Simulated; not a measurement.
Q: These are the eigenvalues of the occupied orbitals of an atom or ion with whole-number occupations (eV). Method: Dirac Kohn-Sham, PBE, spin-unpolarised, spherical densities, point nucleus; computed with a radial shooting solver on a logarithmic mesh with Libxc functionals.

1s1/2: -169200.1
2s1/2: -43230.65

Which element is it, and in what charge state? The configuration may be excited. Open shells, if any, are shared by 2j + 1.

A: Z = 103, lawrencium, charge +99: Lr99+ in [He] 2s2. The 1s level, -6218 hartree, gives Z - s = 111.5 by -(Z - s)^2/2, which with screening and relativity narrows Z to a few neighbours, and the depths must fix Z and the occupations together.

Timing: the calculation behind this needed 0.03 s of wall time on one thread (processor not recorded).
